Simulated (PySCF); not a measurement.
PySCF job for Si(F)(OH)(OMe)(NH2) (CH₆FNO₂Si), SMILES CO[Si](N)(O)F, CAM-B3LYP/def2-TZVP. The structure is a stationary point at PBE0-D3(BJ)/def2-SVP. The structure was generated by enumeration, and PubChem lists no compound with its InChIKey, so it may never have been made. The values are those of a single conformer.

```python
import numpy as np
from pyscf import gto, scf, dft, lo
from pyscf.data import radii
from pyscf.prop.polarizability import rks as pol

mol = gto.M(
    atom='''
    C     2.12529802    0.18615378    0.80993877
    O     0.96552599   -0.58771709    0.64942895
    Si   -0.38392241   -0.05840353   -0.12926542
    N    -0.94979206    1.44617619    0.41810082
    O    -1.48409049   -1.26512258    0.03458556
    F    -0.01633666    0.18639547   -1.68807315
    H     1.88284341    1.23612331    1.05111046
    H     2.74540685    0.17493875   -0.10311152
    H     2.72147279   -0.23143883    1.63542241
    H    -1.21531726    2.15637163   -0.25265003
    H    -1.45824601    1.53335913    1.28881800
    H    -1.10894397   -2.14670234    0.12433034
    ''',
    basis='def2-TZVP',
    charge=0,
    spin=0,
    max_memory=1600,
    verbose=4,
)
mf = dft.RKS(mol, xc='cam-b3lyp').density_fit(auxbasis='def2-universal-jkfit')
mf.grids.level = 3
mf.conv_tol = 1e-10
mf.max_cycle = 100
mf.kernel()
mf.analyze()

# [left out here: the lines that compute and print the populations, bond orders and multipoles]
```

Program output:

```
PySCF version 2.14.0

[INPUT] verbose = 4
[INPUT] num. atoms = 12
[INPUT] num. electrons = 58
[INPUT] charge = 0
[INPUT] spin (= nelec alpha-beta = 2S) = 0
[INPUT] symmetry False subgroup None
[INPUT] Mole.unit = angstrom
[INPUT] Symbol           X                Y                Z      unit          X                Y                Z       unit  Magmom
[INPUT]  1 C      2.125298020000   0.186153780000   0.809938770000 AA    4.016231190880   0.351779661253   1.530562452967 Bohr   0.0
[INPUT]  2 O      0.965525990000  -0.587717090000   0.649428950000 AA    1.824579687250  -1.110624338826   1.227242852864 Bohr   0.0
[INPUT]  3 Si    -0.383922410000  -0.058403530000  -0.129265420000 AA   -0.725508207983  -0.110366676408  -0.244276241177 Bohr   0.0
[INPUT]  4 N     -0.949792060000   1.446176190000   0.418100820000 AA   -1.794846868686   2.732876926967   0.790096042256 Bohr   0.0
[INPUT]  5 O     -1.484090490000  -1.265122580000   0.034585560000 AA   -2.804524570172  -2.390735190203   0.065357236265 Bohr   0.0
[INPUT]  6 F     -0.016336660000   0.186395470000  -1.688073150000 AA   -0.030871813190   0.352236389160  -3.189995931732 Bohr   0.0
[INPUT]  7 H      1.882843410000   1.236123310000   1.051110460000 AA    3.558058380342   2.335934512091   1.986310896066 Bohr   0.0
[INPUT]  8 H      2.745406850000   0.174938750000  -0.103111520000 AA    5.188067047005   0.330586326074  -0.194852533088 Bohr   0.0
[INPUT]  9 H      2.721472790000  -0.231438830000   1.635422410000 AA    5.142838228556  -0.437356003290   3.090500452876 Bohr   0.0
[INPUT] 10 H     -1.215317260000   2.156371630000  -0.252650030000 AA   -2.296616775857   4.074951803482  -0.477439362063 Bohr   0.0
[INPUT] 11 H     -1.458246010000   1.533359130000   1.288818000000 AA   -2.755685581140   2.897628806301   2.435513044410 Bohr   0.0
[INPUT] 12 H     -1.108943970000  -2.146702340000   0.124330340000 AA   -2.095600390788  -4.056679493563   0.234950291574 Bohr   0.0

nuclear repulsion = 345.800008188275
number of shells = 92
number of NR pGTOs = 341
number of NR cGTOs = 228
basis = def2-TZVP
ecp = {}


[settings echo left out]
init E= -637.025046360728
  HOMO = -0.339472435397862  LUMO = -0.0209040388865276  gap/eV = 8.66869
cycle= 1 E= -636.322630140053  delta_E= 0.702  |g|= 1.08  |ddm|= 2.63
  HOMO = -0.243477703021682  LUMO = 0.0657187173239772  gap/eV = 8.41366
cycle= 2 E= -636.24036364263  delta_E= 0.0823  |g|= 1.34  |ddm|= 1.14
  HOMO = -0.343296668581276  LUMO = 0.051382273508764  gap/eV = 10.73976
cycle= 3 E= -636.519190946879  delta_E= -0.279  |g|= 0.065  |ddm|= 0.637
  HOMO = -0.354598681975357  LUMO = 0.0520647474192984  gap/eV = 11.06588
cycle= 4 E= -636.519661205873  delta_E= -0.00047  |g|= 0.0419  |ddm|= 0.0527
  HOMO = -0.348307630710507  LUMO = 0.0532090627744628  gap/eV = 10.92583
cycle= 5 E= -636.519978940609  delta_E= -0.000318  |g|= 0.00718  |ddm|= 0.0255
  HOMO = -0.348919270551542  LUMO = 0.0530479312200505  gap/eV = 10.93808
cycle= 6 E= -636.519988173888  delta_E= -9.23e-06  |g|= 0.00191  |ddm|= 0.00531
  HOMO = -0.349111772320396  LUMO = 0.0530089432806277  gap/eV = 10.94226
cycle= 7 E= -636.519988653918  delta_E= -4.8e-07  |g|= 0.000957  |ddm|= 0.00144
  HOMO = -0.349037448569703  LUMO = 0.0530164520049753  gap/eV = 10.94044
cycle= 8 E= -636.51998881166  delta_E= -1.58e-07  |g|= 0.00011  |ddm|= 0.000652
  HOMO = -0.349038057056357  LUMO = 0.0530173334604251  gap/eV = 10.94048
cycle= 9 E= -636.519988814331  delta_E= -2.67e-09  |g|= 4.27e-05  |ddm|= 0.000124
  HOMO = -0.349038944342692  LUMO = 0.0530166914642771  gap/eV = 10.94049
cycle= 10 E= -636.519988814792  delta_E= -4.6e-10  |g|= 1.42e-05  |ddm|= 4.96e-05
  HOMO = -0.349038997412987  LUMO = 0.0530166329906152  gap/eV = 10.94049
cycle= 11 E= -636.519988814832  delta_E= -3.98e-11  |g|= 5.68e-06  |ddm|= 1.68e-05
  HOMO = -0.349039261583041  LUMO = 0.05301653050396  gap/eV = 10.94050
Extra cycle  E= -636.51998881483  delta_E= 1.82e-12  |g|= 7.31e-06  |ddm|= 6.72e-06
converged SCF energy = -636.51998881483
**** SCF Summaries ****
Total Energy =                        -636.519988814829730
Nuclear Repulsion Energy =             345.800008188274944
One-electron Energy =                -1566.802991521969489
Two-electron Energy =                  584.482994518864871
Two-electron Coulomb Energy =          647.780810728581173
DFT Exchange-Correlation Energy =      -63.297816209716274
HOMO-LUMO gap [eV] =                    10.940495360056236
**** MO energy ****
MO #1   energy= -66.2433528278152  occ= 2
MO #2   energy= -24.7355343211684  occ= 2
MO #3   energy= -19.205915716105   occ= 2
MO #4   energy= -19.2017003009087  occ= 2
MO #5   energy= -14.3760177584154  occ= 2
MO #6   energy= -10.2946420006266  occ= 2
MO #7   energy= -5.39600393615413  occ= 2
MO #8   energy= -3.75663697470305  occ= 2
MO #9   energy= -3.75498442954     occ= 2
MO #10  energy= -3.75413354336722  occ= 2
MO #11  energy= -1.2554973095311   occ= 2
MO #12  energy= -1.10868793186532  occ= 2
[...]
pop of  1 O 4f+1          0.00026
pop of  1 O 4f+2          0.00018
pop of  1 O 4f+3          0.00012
pop of  2 Si 1s           1.99999
pop of  2 Si 2s           1.99963
pop of  2 Si 3s           0.70739
pop of  2 Si 4s           0.00857
pop of  2 Si 5s           0.00064
pop of  2 Si 2px          1.99986
pop of  2 Si 2py          1.99986
pop of  2 Si 2pz          1.99985
pop of  2 Si 3px          0.53626
pop of  2 Si 3py          0.54229
pop of  2 Si 3pz          0.47198
pop of  2 Si 4px          0.01151
pop of  2 Si 4py          0.00943
pop of  2 Si 4pz          0.01295
pop of  2 Si 5px          0.00259
pop of  2 Si 5py          0.00274
pop of  2 Si 5pz          0.00245
pop of  2 Si 6px          0.00027
pop of  2 Si 6py          0.00029
pop of  2 Si 6pz          0.00022
pop of  2 Si 3dxy         0.01609
pop of  2 Si 3dyz         0.01470
pop of  2 Si 3dz^2        0.01334
pop of  2 Si 3dxz         0.01532
pop of  2 Si 3dx2-y2      0.01399
pop of  2 Si 4dxy         0.00460
pop of  2 Si 4dyz         0.00305
pop of  2 Si 4dz^2        0.00534
pop of  2 Si 4dxz         0.00381
pop of  2 Si 4dx2-y2      0.00354
pop of  2 Si 4f-3         0.00141
pop of  2 Si 4f-2         0.00110
pop of  2 Si 4f-1         0.00126
pop of  2 Si 4f+0         0.00144
pop of  2 Si 4f+1         0.00173
pop of  2 Si 4f+2         0.00020
pop of  2 Si 4f+3         0.00138
pop of  3 N 1s            1.99992
pop of  3 N 2s            1.31331
pop of  3 N 3s            0.00234
pop of  3 N 4s            0.00203
pop of  3 N 5s            0.00015
pop of  3 N 2px           1.67020
pop of  3 N 2py           1.42901
pop of  3 N 2pz           1.30361
pop of  3 N 3px           0.01834
pop of  3 N 3py           0.00594
pop of  3 N 3pz           0.00360
pop of  3 N 4px           0.00077
pop of  3 N 4py           0.00151
pop of  3 N 4pz           0.00068
pop of  3 N 3dxy          0.00170
pop of  3 N 3dyz          0.00132
pop of  3 N 3dz^2         0.00098
pop of  3 N 3dxz          0.00169
pop of  3 N 3dx2-y2       0.00182
pop of  3 N 4dxy          0.00029
pop of  3 N 4dyz          0.00024
pop of  3 N 4dz^2         0.00019
pop of  3 N 4dxz          0.00013
pop of  3 N 4dx2-y2       0.00029
pop of  3 N 4f-3          0.00033
pop of  3 N 4f-2          0.00030
pop of  3 N 4f-1          0.00018
pop of  3 N 4f+0          0.00018
pop of  3 N 4f+1          0.00049
pop of  3 N 4f+2          0.00052
pop of  3 N 4f+3          0.00040
pop of  4 O 1s            1.99995
pop of  4 O 2s            1.62816
pop of  4 O 3s            0.00353
pop of  4 O 4s            0.00126
pop of  4 O 5s            0.00014
pop of  4 O 2px           1.78253
pop of  4 O 2py           1.43758
pop of  4 O 2pz           1.87265
pop of  4 O 3px           0.00350
pop of  4 O 3py           0.00402
pop of  4 O 3pz           0.00503
pop of  4 O 4px           0.00119
pop of  4 O 4py           0.00100
pop of  4 O 4pz           0.00027
pop of  4 O 3dxy          0.00553
pop of  4 O 3dyz          0.00021
pop of  4 O 3dz^2         0.00301
pop of  4 O 3dxz          0.00272
pop of  4 O 3dx2-y2       0.00210
pop of  4 O 4dxy          0.00051
pop of  4 O 4dyz          0.00009
pop of  4 O 4dz^2         0.00039
pop of  4 O 4dxz          0.00029
pop of  4 O 4dx2-y2       0.00024
pop of  4 O 4f-3          0.00016
pop of  4 O 4f-2          0.00004
pop of  4 O 4f-1          0.00029
pop of  4 O 4f+0          0.00018
pop of  4 O 4f+1          0.00016
pop of  4 O 4f+2          0.00005
pop of  4 O 4f+3          0.00037
pop of  5 F 1s            1.99996
pop of  5 F 2s            1.84161
pop of  5 F 3s            0.00295
pop of  5 F 4s            0.00054
pop of  5 F 5s            0.00008
pop of  5 F 2px           1.92180
pop of  5 F 2py           1.92608
pop of  5 F 2pz           1.80766
pop of  5 F 3px           0.00216
pop of  5 F 3py           0.00229
pop of  5 F 3pz           0.00080
pop of  5 F 4px           0.00023
pop of  5 F 4py           0.00020
pop of  5 F 4pz           0.00134
pop of  5 F 3dxy          0.00018
pop of  5 F 3dyz          0.00186
pop of  5 F 3dz^2         0.00411
pop of  5 F 3dxz          0.00217
pop of  5 F 3dx2-y2       0.00016
pop of  5 F 4dxy          0.00005
pop of  5 F 4dyz          0.00030
pop of  5 F 4dz^2         0.00074
pop of  5 F 4dxz          0.00037
pop of  5 F 4dx2-y2       0.00003
pop of  5 F 4f-3          0.00000
pop of  5 F 4f-2          0.00002
pop of  5 F 4f-1          0.00006
pop of  5 F 4f+0          0.00013
pop of  5 F 4f+1          0.00008
pop of  5 F 4f+2          0.00001
pop of  5 F 4f+3          0.00000
pop of  6 H 1s            0.88748
pop of  6 H 2s            0.00468
pop of  6 H 3s            0.00257
pop of  6 H 2px           0.00023
pop of  6 H 2py           0.00087
pop of  6 H 2pz           0.00012
pop of  7 H 1s            0.88596
pop of  7 H 2s            0.00428
pop of  7 H 3s            0.00254
pop of  7 H 2px           0.00035
pop of  7 H 2py           0.00009
pop of  7 H 2pz           0.00072
pop of  8 H 1s            0.87503
pop of  8 H 2s            0.00444
pop of  8 H 3s            0.00253
pop of  8 H 2px           0.00027
pop of  8 H 2py           0.00023
pop of  8 H 2pz           0.00051
pop of  9 H 1s            0.73705
pop of  9 H 2s            0.00509
pop of  9 H 3s            0.00388
pop of  9 H 2px           0.00112
pop of  9 H 2py           0.00066
pop of  9 H 2pz           0.00044
pop of  10 H 1s           0.74111
pop of  10 H 2s           0.00500
pop of  10 H 3s           0.00385
pop of  10 H 2px          0.00121
pop of  10 H 2py          0.00035
pop of  10 H 2pz          0.00062
pop of  11 H 1s           0.62278
pop of  11 H 2s           0.00720
pop of  11 H 3s           0.00589
pop of  11 H 2px          0.00131
pop of  11 H 2py          0.00074
pop of  11 H 2pz          0.00154
 [note: PySCF takes these on meta-Lowdin orbitals]
 ** Mulliken atomic charges  **
charge of    0C =     -0.10372
charge of    1O =     -0.63488
charge of    2Si =      1.58890
charge of    3N =     -0.76245
charge of    4O =     -0.75713
charge of    5F =     -0.51798
charge of    6H =      0.10405
charge of    7H =      0.10605
charge of    8H =      0.11698
charge of    9H =      0.25176
charge of   10H =      0.24788
charge of   11H =      0.36054
Dipole moment(X, Y, Z, Debye):  0.34460,  0.80265,  1.49020
Mulliken charges [-0.1826 -0.3654  0.846  -0.6188 -0.5231 -0.3311  0.1202  0.1206  0.1211
  0.2438  0.2394  0.3298] spin [0. 0. 0. 0. 0. 0. 0. 0. 0. 0. 0. 0.]
lowdin charges [-0.3638  0.0763 -0.2403 -0.2248 -0.0928  0.0028  0.1067  0.1074  0.1092
  0.1675  0.1649  0.187 ] spin [0. 0. 0. 0. 0. 0. 0. 0. 0. 0. 0. 0.]
meta_lowdin charges [-0.1037 -0.6349  1.5889 -0.7624 -0.7571 -0.518   0.1041  0.1061  0.117
  0.2518  0.2479  0.3605] spin [0. 0. 0. 0. 0. 0. 0. 0. 0. 0. 0. 0.]
IAO charges [-0.1832 -0.6682  1.7417 -0.8903 -0.8047 -0.5489  0.1303  0.1331  0.146
  0.2848  0.2809  0.3784] spin [0. 0. 0. 0. 0. 0. 0. 0. 0. 0. 0. 0.]
bond order C1-O2: Mayer 0.933, Wiberg (Lowdin) 1.523
bond order C1-Si3: Mayer 0.029, Wiberg (Lowdin) 0.196
bond order O2-Si3: Mayer 1.165, Wiberg (Lowdin) 1.521
bond order Si3-N4: Mayer 1.197, Wiberg (Lowdin) 1.516
bond order Si3-O5: Mayer 1.235, Wiberg (Lowdin) 1.671
bond order Si3-F6: Mayer 1.093, Wiberg (Lowdin) 1.653
bond order C1-H7: Mayer 0.972, Wiberg (Lowdin) 0.932
bond order C1-H8: Mayer 0.974, Wiberg (Lowdin) 0.940
bond order C1-H9: Mayer 0.973, Wiberg (Lowdin) 0.941
bond order Si3-H10: Mayer 0.023, Wiberg (Lowdin) 0.102
bond order N4-H10: Mayer 0.917, Wiberg (Lowdin) 0.947
bond order N4-H11: Mayer 0.919, Wiberg (Lowdin) 0.950
bond order Si3-H12: Mayer 0.029, Wiberg (Lowdin) 0.111
bond order O5-H12: Mayer 0.874, Wiberg (Lowdin) 1.009
dipole / D [0.3446 0.8027 1.4902] traceless quadrupole (Buckingham) / D A [[-0.8682 -3.2852 -0.6859]
 [-3.2852  6.3031  1.0738]
 [-0.6859  1.0738 -5.4349]]
ESP charges [-0.0861 -0.4723  1.2171 -1.0551 -0.7376 -0.3538  0.0719  0.0828  0.1021
  0.3969  0.406   0.4281]
Isotropic polarizability 47.4458097679
Polarizability anisotropy 6.85046205016
 [note: both in bohr^3; PySCF takes this anisotropy from the diagonal elements alone, so it depends on the axes; the off-diagonal elements (xz 1.75, yz 0.79) make the true anisotropy larger]
```

The calculation finished and met its thresholds.

Cost: around 3.0 core-minutes (rough).
